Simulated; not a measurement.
Geometry optimisation, DFT r2SCAN-D3(BJ), scalar-relativistic, plane waves, PAW.

input.yaml

```yaml
crystal:
  lattice:
    - [10.04, 0.0, 0.0]
    - [-5.02, 8.694895, 0.0]
    - [0.0, 0.0, 11.0]
  atoms:
    - { symbol: B, position: [0.0, 0.0, 0.0909091] }
    - { symbol: "N", position: [0.1666667, 0.0833333, 0.0909091] }
    - { symbol: B, position: [0.0, 0.25, 0.0909091] }
    - { symbol: "N", position: [0.1666667, 0.3333333, 0.0909091] }
    - { symbol: B, position: [0.0, 0.5, 0.0909091] }
    - { symbol: "N", position: [0.1666667, 0.5833333, 0.0909091] }
    - { symbol: B, position: [0.0, 0.75, 0.0909091] }
    - { symbol: "N", position: [0.1666667, 0.8333333, 0.0909091] }
    - { symbol: B, position: [0.25, 0.0, 0.0909091] }
    - { symbol: "N", position: [0.4166667, 0.0833333, 0.0909091] }
    - { symbol: B, position: [0.25, 0.25, 0.0909091] }
    - { symbol: "N", position: [0.4166667, 0.3333333, 0.0909091] }
    - { symbol: B, position: [0.25, 0.5, 0.0909091] }
    - { symbol: "N", position: [0.4166667, 0.5833333, 0.0909091] }
    - { symbol: B, position: [0.25, 0.75, 0.0909091] }
    - { symbol: "N", position: [0.4166667, 0.8333333, 0.0909091] }
    - { symbol: B, position: [0.5, 0.0, 0.0909091] }
    - { symbol: "N", position: [0.6666667, 0.0833333, 0.0909091] }
    - { symbol: B, position: [0.5, 0.25, 0.0909091] }
    - { symbol: "N", position: [0.6666667, 0.3333333, 0.0909091] }
    - { symbol: B, position: [0.5, 0.5, 0.0909091] }
    - { symbol: "N", position: [0.6666667, 0.5833333, 0.0909091] }
    - { symbol: B, position: [0.5, 0.75, 0.0909091] }
    - { symbol: "N", position: [0.6666667, 0.8333333, 0.0909091] }
    - { symbol: B, position: [0.75, 0.0, 0.0909091] }
    - { symbol: "N", position: [0.9166667, 0.0833333, 0.0909091] }
    - { symbol: B, position: [0.75, 0.25, 0.0909091] }
    - { symbol: "N", position: [0.9166667, 0.3333333, 0.0909091] }
    - { symbol: B, position: [0.75, 0.5, 0.0909091] }
    - { symbol: "N", position: [0.9166667, 0.5833333, 0.0909091] }
    - { symbol: B, position: [0.75, 0.75, 0.0909091] }
    - { symbol: "N", position: [0.9166667, 0.8333333, 0.0909091] }
    - { symbol: C, position: [0.8070063, 0.9411948, 0.2809091] }
    - { symbol: H, position: [0.6967383, 0.9235491, 0.2481818] }
    - { symbol: H, position: [0.8252716, 0.8488864, 0.2481818] }
    - { symbol: H, position: [0.9000795, 1.0513203, 0.2481818] }
    - { symbol: H, position: [0.8070063, 0.9411948, 0.38] }
basis:
  ecutwfc: 500.0
kpoints:
  mp_grid: { grid: [1, 1, 1] }
hamiltonian:
  xc: r2scan
  dispersion: d3bj
scf:
  occupations: { method: gaussian, width: 0.02 }
  lower_state_search: "off"
relax:
  f_tol: 0.03
  max_steps: 60
  adjacent_minimum: "off"
```

Launched with:

```bash
$ dft run input.yaml --threads 4 --pin off --max-ram 10240MiB --backend cpu --events-out ev --progress --plain --runs-dir out
```

Task: Where does it end, and by what steps?

Result: The run converged. The force dipped under the threshold on the way, but the program's further checks kept it going. Limits of this set-up: coarse k mesh, slab without dipole correction. After 10 steps the energy has fallen by 2.751 eV; H36 moved furthest, 1.29 Å.

```tsv
step	energy less start (eV)	largest force component (eV/Å)	accepted
0	0.0000	3.944	yes
1	-1.6363	1.086	yes
2	-2.2498	0.695	yes
3	-2.4693	0.309	yes
4	-2.6293	0.168	yes
5	-2.7089	0.120	yes
6	-2.7426	0.100	yes
7	-2.7478	0.142	yes
8	-2.7505	0.009	yes
9	-2.7505	0.008	yes
10	-2.7510	0.012	yes
```

```xyz
37
Lattice="10.0400 0.0000 0.0000 -5.0200 8.6949 0.0000 0.0000 0.0000 11.0000" Properties=species:S:1:pos:R:3
B 0.016 -0.030 0.821
N 1.271 0.694 0.829
B -1.238 2.143 0.824
N 0.016 2.868 0.830
B -2.493 4.317 0.832
N -1.238 5.041 0.832
B -3.749 6.491 0.830
N -2.493 7.215 0.833
B 2.526 -0.031 0.832
N 3.782 0.694 0.833
B 1.271 2.143 0.831
N 2.527 2.868 0.832
B 0.017 4.317 0.831
N 1.272 5.041 0.829
B -1.238 6.491 0.832
N 0.017 7.215 0.831
B 5.037 -0.030 0.830
N 6.292 0.694 0.827
B 3.782 2.143 0.833
N 5.037 2.868 0.833
B 2.526 4.317 0.830
N 3.782 5.042 0.829
B 1.272 6.491 0.824
N 2.526 7.215 0.813
B 7.547 -0.031 0.818
N 8.802 0.694 0.812
B 6.292 2.143 0.831
N 7.547 2.868 0.830
B 5.036 4.317 0.832
N 6.292 5.041 0.832
B 3.781 6.491 0.821
N 5.036 7.215 0.824
C 3.274 8.380 4.193
H 2.271 8.174 3.826
H 3.981 7.716 3.700
H 3.535 9.413 3.973
H 3.308 8.216 5.267
```

Whether the end is a true minimum wasn't checked by a vibrational analysis.

Time of the run: 2.2 min on 4 threads of Intel(R) Xeon(R) Platinum 8488C (Sapphire Rapids), with other jobs on the host, peak memory 2.5 GiB.
